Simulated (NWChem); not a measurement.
# InNH6; SMILES of its parts N.[InH3]

```xyz
8

In     0.0000     0.0000    -0.4277
H      1.2344     1.2344    -0.6159
H      0.4518    -1.6862    -0.6159
H     -1.6862     0.4518    -0.6159
N      0.0000     0.0000     1.9898
H     -0.6761    -0.6761     2.3684
H     -0.2475     0.9236     2.3684
H      0.9236    -0.2475     2.3684
```
Atoms are numbered in this order, from 1.

Level: PBE-D3(BJ)/def2-SVP with def2 effective core potentials on In (NWChem), optimised geometry, unscaled harmonic frequencies. def2 effective core potentials on In; no spin-orbit coupling.

```
frequency (cm⁻¹)  IR intensity (km/mol)
----------------  ---------------------
69                                  0.0
279                                14.5
288                                 0.6
288                                 0.6
552                                11.7
552                                11.7
589                               179.3
589                               179.3
610                               212.1
1106                               95.8
1581                               13.8
1581                               13.8
1687                              347.8
1687                              347.8
1693                               16.7
3397                               11.9
3525                               33.8
3525                               33.8
```

The zero-point energy comes out as 33.7 kcal/mol, the thermal correction to the enthalpy at 298.15 K (with zero-point energy) is 38.0 kcal/mol and the heat capacity Cv comes out as 18.9 cal/(mol K). The entropy at 298.15 K and 1 atm (symmetry number 3) comes out as 72.8 cal/(mol K).

Rigid rotor and harmonic oscillator; modes under 100 cm⁻¹ make the entropy uncertain.
